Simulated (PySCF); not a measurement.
**Diatomics of At with the alkali metals**

PBE0 with double-zeta basis sets in PySCF, for the lowest determinant that a PBE0 search found; no spin–orbit coupling. De refers to high-spin ground-configuration atoms. A positive dipole means M(−)At(+).

```json
{"M": "Li", "basis": "cc-pVDZ/cc-pVDZ-PP", "state (unpaired electrons)": "singlet (closed shell)", "Re (Å)": "2.501", "ωe (cm⁻¹)": "464", "De (eV)": "3.38", "μ (D)": "-6.89"}
{"M": "Na", "basis": "def2-SVP", "state (unpaired electrons)": "singlet (closed shell)", "Re (Å)": "2.801", "ωe (cm⁻¹)": "236", "De (eV)": "2.98", "μ (D)": "-8.74"}
{"M": "K", "basis": "def2-SVP", "state (unpaired electrons)": "singlet (closed shell)", "Re (Å)": "3.157", "ωe (cm⁻¹)": "168", "De (eV)": "3.13", "μ (D)": "-11.01"}
{"M": "Rb", "basis": "def2-SVP", "state (unpaired electrons)": "singlet (closed shell)", "Re (Å)": "3.315", "ωe (cm⁻¹)": "120", "De (eV)": "3.13", "μ (D)": "-11.73"}
{"M": "Cs", "basis": "def2-SVP", "state (unpaired electrons)": "singlet (closed shell)", "Re (Å)": "3.471", "ωe (cm⁻¹)": "101", "De (eV)": "3.26", "μ (D)": "-11.85"}
```

Task: By what factor does the bond length vary along the series?

Result: At PBE0 it runs from 2.501 Å (LiAt) to 3.471 Å (CsAt), a factor of 1.39.

The rows differ in basis set, which adds steps of its own.

Down a group the atoms grow and get heavier, so bonds lengthen and wavenumbers fall; this series shows no clear exception.

Spin–orbit coupling is left out, which matters for elements this heavy, above all for dissociation energies.
